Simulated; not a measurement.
Relaxation of a periodic cell of 21 atoms, H2C18S (surface graphene monolayer, adsorbate H2S), to a largest force component of 0.03 eV/Å in at most 60 steps.

Theory: DFT r2SCAN-D3(BJ), scalar-relativistic, plane waves, PAW. Settings: cutoff 500 eV, k mesh 2x2x1, fermi-dirac smearing 0.05 eV, no spin polarisation.

```xyz
21
Lattice="7.3980 0.0000 0.0000 -3.6990 6.4069 0.0000 0.0000 0.0000 11.0000" Properties=species:S:1:pos:R:3:forces:R:3
C 0.000 0.000 1.000 0.31 1.95 -1.66
C 1.233 0.712 1.000 -0.04 -0.28 -0.03
C -1.233 2.136 1.000 -0.01 0.05 0.10
C 0.000 2.847 1.000 -0.02 0.19 0.02
C -2.466 4.271 1.000 3.61 -1.14 -3.10
C -1.233 4.983 1.000 -0.51 -0.26 -0.12
C 2.466 0.000 1.000 0.18 0.39 0.05
C 3.699 0.712 1.000 -0.08 -0.20 0.04
C 1.233 2.136 1.000 0.00 0.10 0.13
C 2.466 2.847 1.000 -0.28 -0.03 -0.72
C 0.000 4.271 1.000 0.02 -0.39 0.14
C 1.233 4.983 1.000 0.37 -0.33 -0.27
C 4.932 0.000 1.000 0.00 0.45 0.13
C 6.165 0.712 1.000 -0.09 -0.14 -0.01
C 3.699 2.136 1.000 0.09 -0.03 0.14
C 4.932 2.847 1.000 0.20 0.10 -0.37
C 2.466 4.271 1.000 -3.55 -1.34 -3.73
C 3.699 4.983 1.000 0.12 0.85 -0.51
S 3.682 4.553 2.790 0.40 -0.07 7.85
H 3.235 5.798 2.990 -0.33 0.09 0.75
H 2.473 4.013 2.990 -0.40 0.04 1.17
```

Q: Where does it end, and by what steps?

A: It converged. The force dipped under the threshold on the way, but the program's further checks kept it going. Limits of this set-up: coarse k mesh, slab without dipole correction, a typed lattice constant that wasn't relaxed here. After 27 steps the energy has fallen by 5.652 eV; S19 moved furthest, 1.70 Å. Parted: C18–S19 (1.84 → 3.69 Å).

| step | energy less start (eV) | largest force component (eV/Å) | accepted |
| --- | --- | --- | --- |
| 0 | 0.0000 | 7.851 | yes |
| 1 | -2.0969 | 6.170 | yes |
| 2 | -3.2899 | 4.011 | yes |
| 3 | -4.0486 | 3.248 | yes |
| 4 | -4.7680 | 1.998 | yes |
| 5 | -5.2166 | 1.219 | yes |
| 6 | -5.4701 | 0.561 | yes |
| 7 | -5.5914 | 0.286 | yes |
| 8 | -5.6341 | 0.209 | yes |
| 9 | -5.6231 | 0.941 | no |
| 10 | -5.6425 | 0.162 | yes |
| 11 | -5.6421 | 0.220 | no |
| 12 | -5.6459 | 0.092 | yes |
| 13 | -5.6477 | 0.108 | yes |
| 14 | -5.6494 | 0.036 | yes |
| 15 | -5.6493 | 0.277 | no |
| 16 | -5.6494 | 0.036 | yes |
| 17 | -5.6492 | 0.281 | no |
| 18 | -5.6499 | 0.128 | yes |
| 19 | -5.6509 | 0.070 | yes |
| 20 | -5.6513 | 0.078 | yes |
| 21 | -5.6516 | 0.049 | yes |
| 22 | -5.6510 | 0.063 | no |
| 23 | -5.6517 | 0.006 | yes |
| 24 | -5.6519 | 0.013 | yes |
| 25 | -5.6519 | 0.105 | no |
| 26 | -5.6522 | 0.007 | yes |
| 27 | -5.6524 | 0.021 | yes |

```xyz
21
Lattice="7.3980 0.0000 0.0000 -3.6990 6.4069 0.0000 0.0000 0.0000 11.0000" Properties=species:S:1:pos:R:3
C -0.031 0.017 0.832
C 1.213 0.735 0.837
C -1.264 2.165 0.838
C -0.031 2.877 0.838
C -2.486 4.294 0.829
C -1.264 5.000 0.835
C 2.435 0.028 0.837
C 3.668 0.741 0.839
C 1.212 2.159 0.838
C 2.435 2.864 0.834
C -0.031 4.288 0.837
C 1.212 5.006 0.834
C 4.911 0.023 0.837
C 6.134 0.729 0.837
C 3.668 2.153 0.836
C 4.912 2.871 0.834
C 2.435 4.300 0.827
C 3.669 5.012 0.824
S 3.532 4.572 4.487
H 3.442 5.615 3.648
H 2.909 3.765 3.613
```

Whether the end is a true minimum wasn't checked by a vibrational analysis.

The run took 9 min on 2 threads of Arm Neoverse V2 (shared host), peak memory 1.8 GiB.
